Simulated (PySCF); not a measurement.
An unknown is described by computed data only.

Formula: C3H11NSi2.

| Property | Result |
| --- | --- |
| 1H NMR | chemical shifts (computed TMS as zero) by class: 7.18 (1 H), 7.10 (1 H), 4.95 (2 H), 4.21 (3 H), 2.88 (3 H), -0.43 (1 H) ppm [GIAO PBE0/pcSseg-1] |
| 13C NMR | chemical shifts (computed TMS as zero) by class: 158.2 (1 C), 151.5 (1 C), 32.4 (1 C) ppm [GIAO PBE0/pcSseg-1] |
| Triplet | lowest triplet excitation (Tamm–Dancoff): 4.12 eV [TDA CAM-B3LYP/def2-SVPD] |
| Rotational structure | rotational constants A, B, C: 5.914, 0.800, 0.722 GHz [GFN2-xTB] |
| Polarisability | 100.5 au [CAM-B3LYP/def2-SVPD] |
| NMR, other nuclei | isotropic shieldings of nuclei other than C and H, by class: 257 (1 N), 394 (1 Si), 421 (1 Si) ppm [GIAO PBE0/pcSseg-1] |
| Dipole | 1.04 D [CAM-B3LYP/def2-SVPD] |

Electronic properties: PySCF, gas phase, density fitting. Levels stand in brackets. The structure is a single GFN2-xTB conformer in the gas phase; no vibrational or solvent corrections. Each NMR value is the plain mean over a class of atoms that symmetry, rotation or inversion makes alike.

Q: Give a SMILES that accounts for the data.

A: Numbering: `[CH3:1][NH:2][SiH2:3]/[CH:4]=[CH:5]/[SiH3:6]`. Its formula, C3H11NSi2, gives 1 degree of unsaturation: 0 rings and 1 π bond in the structure found. 3 carbons fall into 3 classes; from least to most shielded: alkene CH carbon [C4] (158.2 ppm), alkene CH carbon [C5] (151.5 ppm), N-methyl carbon [C1] (32.4 ppm). Hydrogen classes from least to most shielded: 1 H on an alkene CH carbon, C5 (7.18 ppm), 1 H on an alkene CH carbon, C4 (7.10 ppm), 2 H on an SiH2 silicon, Si3 (4.95 ppm), 3 H on an SiH3 silicon, Si6 (4.21 ppm), 3 H on an N-methyl carbon, C1 (2.88 ppm), 1 H on a silicon-bound nitrogen, N2 (-0.43 ppm). The other shieldings belong to: 257 ppm, silicon-bound nitrogen [N2]; 394 ppm, SiH2 silicon [Si3]; 421 ppm, SiH3 silicon [Si6]. The optimised geometry has point group C1 and is an asymmetric top. Structure: `CN[SiH2]/C=C/[SiH3]`. Computed isomers that give other values at the same levels: `[SiH3]C[Si@@H]1CCN1` (13C chemical shifts (computed TMS as zero) by class: 48.0 (1 C), 14.1 (1 C), -2.3 (1 C) ppm); `CN[SiH]1C[SiH2]C1` (13C chemical shifts (computed TMS as zero) by class: 30.3 (1 C), -0.5 (2 C) ppm); `[H]/N=C\[C@@H]([SiH3])C[SiH3]` (13C chemical shifts (computed TMS as zero) by class: 179.7 (1 C), 36.9 (1 C), 9.7 (1 C) ppm). The assignments are read from this structure; whether some other isomer fits the data as well wasn't checked.

Shape of the structure used: `[CH3:1][NH:2][SiH2:3]/[CH:4]=[CH:5]/[SiH3:6]`: C1–N2–Si3–C4 175°, N2–Si3–C4–C5 -22°.

Wall-clock times with 17 atoms in the input: TDDFT CAM-B3LYP/def2-SVPD, 30 s; PBE0/pcSseg-1 NMR shielding (4 runs), 20 to 43 s each. They ran on one thread of Arm Neoverse N1 or Arm Neoverse V1 (where recorded). Each time covers all that its run computed. Some hosts were shared, so the times are rough.
